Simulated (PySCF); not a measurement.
CH5BClNO. Atoms are numbered in the order given.

```xyz
10

B      0.1919     0.0721     0.0000
Cl    -0.3856     1.7662     0.0000
O     -0.7609    -0.8956     0.0000
C     -0.4246    -2.2627     0.0000
H      0.1593    -2.5406     0.8970
H     -1.3541    -2.8501     0.0000
H      0.1593    -2.5406    -0.8970
N      1.5757    -0.1714     0.0000
H      2.2493     0.5827     0.0000
H      1.9858    -1.0963     0.0000
```

Geometry: B3LYP-D3(BJ)/def2-SVP. The structure was generated by enumeration, and PubChem lists no compound with its InChIKey, so it may never have been made. The values are those of a single conformer.

The numbers are results of ωB97X/def2-TZVP (PySCF), not measurements.

ESP charges are fitted to the potential on shells at 1.4 to 2.0 van der Waals radii. Atomic charges (e):

```csv
atom,ESP fit,IAO,meta-Löwdin,Löwdin,Mulliken
B1,0.52,0.40,0.34,-1.24,0.36
Cl2,-0.23,-0.16,-0.16,0.49,-0.20
O3,-0.33,-0.42,-0.39,0.32,-0.28
C4,-0.14,-0.18,-0.10,-0.31,-0.21
H5,0.10,0.13,0.10,0.11,0.12
H6,0.12,0.16,0.13,0.12,0.14
H7,0.10,0.13,0.10,0.11,0.12
N8,-0.88,-0.62,-0.51,0.02,-0.53
H9,0.37,0.29,0.25,0.19,0.26
H10,0.36,0.27,0.24,0.18,0.24
```

Computed Mayer and Wiberg (Löwdin basis) orders of the bonds:
```json
[
 {"bond": "B1–Cl2", "Mayer": "1.20", "Wiberg": "2.01"},
 {"bond": "B1–O3", "Mayer": "1.28", "Wiberg": "1.85"},
 {"bond": "O3–C4", "Mayer": "0.92", "Wiberg": "1.42"},
 {"bond": "C4–H5", "Mayer": "0.97", "Wiberg": "0.93"},
 {"bond": "C4–H6", "Mayer": "0.98", "Wiberg": "0.94"},
 {"bond": "C4–H7", "Mayer": "0.97", "Wiberg": "0.93"},
 {"bond": "B1–N8", "Mayer": "1.29", "Wiberg": "1.83"},
 {"bond": "N8–H9", "Mayer": "0.91", "Wiberg": "0.89"},
 {"bond": "N8–H10", "Mayer": "0.92", "Wiberg": "0.90"}
]
```
